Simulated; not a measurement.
Species: CH7BN2O (charge 0, singlet). 
Coordinates optimised at B3LYP-D3(BJ)/def2-TZVP:
```
B
O 1 1.3837
C 2 1.4096 1 121.46
H 3 1.0897 2 107.98 1 -180.00
H 3 1.0959 4 108.29 2 121.12
H 3 1.0959 4 108.29 5 117.76
N 1 1.4196 2 116.15 3 -180.00
H 7 1.0026 1 124.45 2 -180.00
H 7 1.0038 8 114.49 1 -180.00
N 1 1.4235 2 121.89 3 0.00
H 10 1.0029 1 123.58 2 0.00
H 10 1.0036 11 113.45 1 -180.00
```

Basis-set convergence of Hartree-Fock and MP2 correlation energies (hartree) with the program. Cores are frozen in the correlated levels unless marked. Spin-orbit coupling is left out. Non-relativistic.

```
basis    functions       E(HF)  E(corr, MP2)
-------  ---------  ----------  ------------
cc-pVDZ        105  -250.53348      -0.74893
cc-pVTZ        248  -250.61866      -0.93861
cc-pVQZ        485  -250.63800      -1.00546
```

Extrapolating the two largest sets (X = 3 and 4) as X^-3: E(corr) = (64·(-1.00546) - 27·(-0.93861))/37 = -1.0542 Eh, an estimate of the basis-set limit. The largest set recovers 95.4 % of it, the smallest 71.0 %.
